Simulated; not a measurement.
Saddle point of C3H10Ga, doublet (C₂H₇Ga ([CH3][GaH][CH3]) + CH₃ → C₃H₈Ga ([CH2][Ga]([CH3])[CH3]) + H₂; bonds formed: H1–H6, Ga3–C5; bonds broken: H1–C2, Ga3–H6), PBE0-D4/def2-TZVP structure:

```json
{"atom": "H1", "x (Å)": "0.4234", "y (Å)": "-2.2507", "z (Å)": "-0.2499"}
{"atom": "C2", "x (Å)": "1.1952", "y (Å)": "-1.2409", "z (Å)": "0.1642"}
{"atom": "Ga3", "x (Å)": "0.0169", "y (Å)": "0.3286", "z (Å)": "0.0611"}
{"atom": "C4", "x (Å)": "-1.0776", "y (Å)": "0.7711", "z (Å)": "1.6391"}
{"atom": "C5", "x (Å)": "-0.0537", "y (Å)": "1.3245", "z (Å)": "-1.6380"}
{"atom": "H6", "x (Å)": "0.0133", "y (Å)": "-3.0587", "z (Å)": "-0.5156"}
{"atom": "H7", "x (Å)": "1.4858", "y (Å)": "-1.6159", "z (Å)": "1.1461"}
{"atom": "H8", "x (Å)": "2.0167", "y (Å)": "-1.3279", "z (Å)": "-0.5477"}
{"atom": "H9", "x (Å)": "-1.7230", "y (Å)": "1.6349", "z (Å)": "1.4744"}
{"atom": "H10", "x (Å)": "-1.7052", "y (Å)": "-0.0831", "z (Å)": "1.9097"}
{"atom": "H11", "x (Å)": "-0.4369", "y (Å)": "0.9774", "z (Å)": "2.5011"}
{"atom": "H12", "x (Å)": "-0.8262", "y (Å)": "2.0947", "z (Å)": "-1.6417"}
{"atom": "H13", "x (Å)": "-0.2385", "y (Å)": "0.6407", "z (Å)": "-2.4712"}
{"atom": "H14", "x (Å)": "0.9099", "y (Å)": "1.8053", "z (Å)": "-1.8316"}
```

Energies are electronic, without zero-point energy. Barriers and step energies count from the start structure reached by relaxing down the imaginary mode; all methods use the PBE0-D4 structures, on which another method's saddle can fall below an end. Computed with an electronic-structure code (basis: def2-TZVPP, with def2-QZVPP for the basis limit); correlated methods freeze the cores; orbitals are unrestricted. Filled d shells of the heavier atoms are correlated. The def2 sets are not built for correlating such inner shells, so the correlated values are less sure here. B3LYP uses VWN-RPA correlation. Extrapolation: Hartree–Fock as exp(−7.88 √X), correlation as X^−2.97.

```csv
method,barrier (kJ/mol),step energy (kJ/mol)
SPW92,40.8,46.3
PBE-D4,58.9,32.5
BLYP-D4,?,30.0
r2SCAN-D4,76.8,34.6
B97M-V,85.6,41.9
PBE0-D4,72.6,32.8
B3LYP-D4,76.9,30.8
r2SCAN0-D4,84.5,34.3
BHLYP-D4,?,32.4
CAM-B3LYP-D4,81.4,31.4
wB97X-V,85.8,29.5
wB97M-V,87.3,29.9
B2PLYP,80.9,27.5
PBE-QIDH,?,30.3
RPA on PBE,91.0,24.4
HF,134.2,29.6
MP2,86.8,24.1
CCSD,97.9,28.2
CCSD(T),90.8,27.6
```

Problem. Fill in the withheld barriers. (An estimate is asked for; the value comes from the calculation.)

Solution. Computed: BHLYP-D4 94.2; BLYP-D4 66.4; PBE-QIDH 83.6 kJ/mol. Each is the energy of the saddle less that of the start structure, by the same method.

For comparison, the barrier by CCSD(T) at an estimated basis limit (MP2 extrapolated from triple and quadruple zeta, plus CCSD(T) − MP2 in triple zeta) is 84.9 kJ/mol.

No T1 diagnostic of these runs exceeds 0.014. ⟨S²⟩ of the unrestricted Hartree–Fock references: 0.76 to 0.79 (a pure state has 0.75). The end structure is not quite a true minimum (one mode of 33i cm⁻¹).

Labels in which every atom is bracketed show which atoms are joined, not bond orders.

For scale, one of the runs: CCSD(T)/def2-TZVPP, 281 basis functions, launched by `dft run in.yaml --threads 4 --pin off --events-out ev --progress --plain --max-ram 46080MiB --backend cuda --devices 0, --max-vram 37GiB`. Time: 12 s of wall clock on 4 CPU threads of an AMD EPYC 7R13 and a share of one NVIDIA H100; the host was shared. Peak host memory: 0.85 GiB.
